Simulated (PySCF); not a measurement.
Compound: Rh(CO)4, C4O4Rh (doublet state).
Bonds: Rh1–C2, Rh1–C4, Rh1–C6, Rh1–C8, C2–O3, C4–O5, C6–O7, C8–O9.

Method: PBE0-D3(BJ)/def2-SVP geometry optimisation, gas phase, def2 core potentials past Kr in PySCF.

(1) How far are the bound atoms from Rh1?

(2) List the angles at Rh1.

(3) What is the shape at Rh1?

(4) What are the other bond lengths?

(5) Give some angles away from the centre.

(6) What are the rotational constants (commonest isotopes, rigid rotor)?

Results:

(1) 4 atoms: C8 1.922 Å, C2 1.922 Å, C4 1.922 Å, C6 1.922 Å. The nearest atom not counted as bound is O9, at 3.06 Å (others tie with it).

(2) 
```tsv
angle	degrees	distance of the outer atoms (Å)
C2–Rh1–C8	179.8	3.84
C4–Rh1–C6	179.7	3.84
C4–Rh1–C8	90.0	2.72
C2–Rh1–C6	90.0	2.72
C6–Rh1–C8	90.0	2.72
C2–Rh1–C4	90.0	2.72
```

(3) Square planar: angles from 90.0° to 179.8°; τ4 = (360° − α − β)/141° = 0.00 with α and β the two widest (0 for a square, 1 for a tetrahedron).

(4) C2–O3 and 3 like bonds 1.142 Å.

(5) Rh1–C2–O3 179.8°.

(6) A = 1300, B = 1298, C = 649.6 MHz: an oblate symmetric top.

Point group: D4h (tolerance 0.08 Å). Charge 0, doublet. ⟨S²⟩ = 0.759 (exact for a doublet: 0.75). PBE0-D3(BJ)/def2-SVP frequencies: not computed here.

Caution for open-shell metal species: one SCF solution and one stationary point were followed, and a lower state or a bent or distorted shape isn't ruled out.

The PBE0-D3(BJ)/def2-SVP geometry optimisation behind this (9 atoms in its input) took 1.7 min of wall time on one thread (processor not recorded).
